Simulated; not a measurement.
An input meant for FeBr2⁺ (charge 1, doublet; atoms displaced at random, 0.15 Å in each coordinate).

```yaml
crystal:
  periodic: [false, false, false]
  atoms:
    - {symbol: Fe, position_ang: [0.007838, 0.141082, -0.008844]}
    - {symbol: Br, position_ang: [2.024103, -0.127990, 0.626630]}
    - {symbol: Br, position_ang: [-2.067728, 0.365170, -0.838259]}
basis:
  gaussian: {orbitals: pcseg-2}
total_charge: 1
magnetization: {spin_polarized: true, initial_magnetization: 1}
hamiltonian: {xc: {name: HF}}
correlation: {active_space: {window: {electrons: 3, orbitals: 2}}}
output: {forces: true}
```

```sh
$ dft run in.yaml --threads 4 --pin off --events-out ev --progress --plain --max-ram 3916MiB
```

Shortened log:

```
Error: invalid value for `correlation.active_space`: it starts from restricted Hartree–Fock orbitals; set hamiltonian.xc: hf without magnetization.spin_polarized
```

Time and hardware: the run behind this (3 atoms in its input) lasted 0.05 s of wall time on 4 threads of AMD EPYC 9R45. The host was shared, and the program was a development build.
